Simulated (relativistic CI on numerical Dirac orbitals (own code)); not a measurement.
## Cf⁴⁶⁺: sensitivity of the levels to the model

Base calculation: Dirac-Coulomb-Breit CI, orbitals from a KLI potential per configuration, model QED, unscaled Slater integrals.

Configuration list (outside the closed core [Ar] 3d10 4p6 4d10): 4s2 4f6, 4s2 4f5 5s, 4s2 4f5 5p, 4s 4f7, 4s2 4f5 6s. Levels of other configurations are missing.

Variants: (1) only the first 3 configurations. Shifts of the energy above 4s2 4f6 3P_0, in cm⁻¹, for the lowest level and the first level of each name with at least 55 % of one term (blank where a level changes its place among those of its configuration and J or its character, or is not in the variant):

```json
{"Level": "4s2 4f6 3P_0", "Base": "0", "Δ(1)": "0"}
{"Level": "4s2 4f6 7F_0", "Base": "267680", "Δ(1)": "0"}
{"Level": "4s2 4f6 5D_0", "Base": "422419", "Δ(1)": "0"}
{"Level": "4s2 4f6 3O_11", "Base": "502585", "Δ(1)": "0"}
```

At this charge energies of transitions that change n are usually good to better than 1 %, and those within a shell (Δn = 0) to a few per cent.

Ionisation energy from the two ground configurations alone: base 2372.99 eV. The NIST ASD value (theoretical) is 2320 eV. The gap of more than 2 % comes from missing correlation, or from a tabulated value that is itself an estimate.

LS names give the leading component of a level, which can be under half, so a name can repeat, a term be missing and a line seem to break the LS rules.

Cost: of two timed runs behind this, the shorter took 0.93 s of wall time and the longer 1.4 s, on one thread (processor not recorded).
